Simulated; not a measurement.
Consider the formal exchange of groups at the Al–F bond: `[NH2][Al]([F])[Cl]` + `C[SiH3]` → `[NH2][Al]([Cl])[CH2][SiH3]` + H–F.

Computed with an electronic-structure code on PBE0-D4/def2-TZVP structures; ΔE is electronic, products minus reactants. CCSD(T)/CBS adds triple-zeta CCSD(T) − MP2 to the extrapolated MP2 energy (def2 sets, frozen cores). This one scheme is used for every species. Functionals use def2-TZVPP. B3LYP here is the variant with VWN-RPA as its local correlation; programs differ in this. One conformer a species, not always the lowest.

Task: Is it downhill or uphill in electronic energy at CCSD(T)/CBS, and by how much? (Estimate.)

Result: The calculation gave: Uphill: ΔE = +163.0 kJ/mol.

Task: What do these levels give: PBE-D4, ωB97X-V, B2PLYP, B3LYP, MP2/def2-TZVPP, CCSD(T)/def2-TZVPP? (An estimate is asked.)

Result: Computed: PBE-D4 154.9, ωB97X-V 167.6, B2PLYP 175.6, B3LYP 179.7, MP2/def2-TZVPP 163.5, CCSD(T)/def2-TZVPP 163.9 kJ/mol.

Largest T1 diagnostic among the species: 0.010.

In def2-TZVPP, CCSD(T) changes the Hartree–Fock value by −26.3 kJ/mol (the triples alone add −4.4 kJ/mol) and MP2 changes it by −26.7 kJ/mol. The D4 term adds −10.7 kJ/mol with B3LYP and −6.4 kJ/mol with PBE0; it sums over pairs of atoms, weighted by their polarisabilities, and B3LYP, whose exchange is more repulsive, gets the larger term.

Wall-clock times of runs on species here (2 to 12 atoms): PBE-D4/def2-TZVPP single point (4 runs), 0.2 to 3.6 s each; CCSD(T)/def2-TZVPP single point (4 runs), 0.25 s to 4.2 min each. They ran on 2 to 4 threads of Arm Neoverse V1 or Arm Neoverse V2 (where recorded). Some hosts were shared, so the times are rough. The program was a development build.
